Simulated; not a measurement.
Consider the cleavage of the Al–B bond: `C[B](C)[AlH2]` + `CC(C)N` → `CC(C)[NH][AlH2]` + `CBC`.

Calculated with an electronic-structure code (gas phase, PBE0-D4/def2-TZVP geometries, no zero-point term in ΔE). CCSD(T)/CBS is the MP2 limit (def2-TZVPP, def2-QZVPP) plus CCSD(T) − MP2 in def2-TZVPP, frozen cores. DFT in def2-TZVPP. B3LYP here is the variant with VWN-RPA as its local correlation; programs differ in this. Each species was taken in one conformer, which may not be the lowest.

```json
{"level": "LDA (SPW92)", "ΔE (kJ/mol)": "-131.4", "difference from CCSD(T)/CBS": "7.6"}
{"level": "BLYP-D4", "ΔE (kJ/mol)": "-141.5", "difference from CCSD(T)/CBS": "-2.5"}
{"level": "B97M-V", "ΔE (kJ/mol)": "-142.0", "difference from CCSD(T)/CBS": "-3.0"}
{"level": "PBE0-D4", "ΔE (kJ/mol)": "-129.0", "difference from CCSD(T)/CBS": "10.0"}
{"level": "BHLYP-D4", "ΔE (kJ/mol)": "-144.8", "difference from CCSD(T)/CBS": "-5.8"}
{"level": "CAM-B3LYP-D4", "ΔE (kJ/mol)": "-145.6", "difference from CCSD(T)/CBS": "-6.6"}
{"level": "ωB97X-V", "ΔE (kJ/mol)": "-137.4", "difference from CCSD(T)/CBS": "1.6"}
{"level": "B3LYP", "ΔE (kJ/mol)": "-140.5", "difference from CCSD(T)/CBS": "-1.5"}
{"level": "r2SCANh", "ΔE (kJ/mol)": "-139.4", "difference from CCSD(T)/CBS": "-0.4"}
{"level": "r2SCAN0", "ΔE (kJ/mol)": "-139.0", "difference from CCSD(T)/CBS": "0.0"}
{"level": "BHLYP", "ΔE (kJ/mol)": "-144.0", "difference from CCSD(T)/CBS": "-5.0"}
{"level": "MP2/def2-SVP", "ΔE (kJ/mol)": "-151.1", "difference from CCSD(T)/CBS": "-12.1"}
{"level": "CCSD(T)/def2-TZVPP", "ΔE (kJ/mol)": "-140.0", "difference from CCSD(T)/CBS": "-1.0"}
{"level": "HF/def2-QZVPP", "ΔE (kJ/mol)": "-145.1", "difference from CCSD(T)/CBS": "-6.1"}
{"level": "HF/CBS(def2)", "ΔE (kJ/mol)": "-145.2", "difference from CCSD(T)/CBS": "-6.2"}
{"level": "MP2/CBS(def2)", "ΔE (kJ/mol)": "-148.2", "difference from CCSD(T)/CBS": "-9.2"}
{"level": "CCSD(T)/CBS", "ΔE (kJ/mol)": "-139.0", "difference from CCSD(T)/CBS": "0"}
```

Largest T1 diagnostic among the species: 0.011.

At CCSD(T), def2-SVP lies −3.6 kJ/mol from the extrapolated value and def2-TZVPP −1.0 kJ/mol. From BLYP to BHLYP (50 % exact exchange), in def2-TZVPP and without D4, ΔE moves by −4.8 kJ/mol.

CCSD(T)/CBS has its own doubt, a few kJ/mol and more with outer-core shells, so smaller differences from it don't rank the levels.

Wall-clock times of runs on species here (10 to 15 atoms): BLYP-D4/def2-TZVPP single point (4 runs), 1.8 to 3.2 s each; BHLYP-D4/def2-TZVPP single point (4 runs), 2.1 to 4.4 s each; CAM-B3LYP-D4/def2-TZVPP single point (4 runs), 2.4 to 5 s each; B97M-V/def2-TZVPP single point (4 runs), 7.5 to 14 s each; PBE0-D4/def2-TZVP relaxation (4 runs), 14 to 46 s each; CCSD(T)/def2-TZVPP single point (4 runs), 39 s to 17 min each. They ran on 2 to 4 threads of Arm Neoverse V1 or Arm Neoverse V2 (where recorded). Some hosts were shared, and the program was a development build.
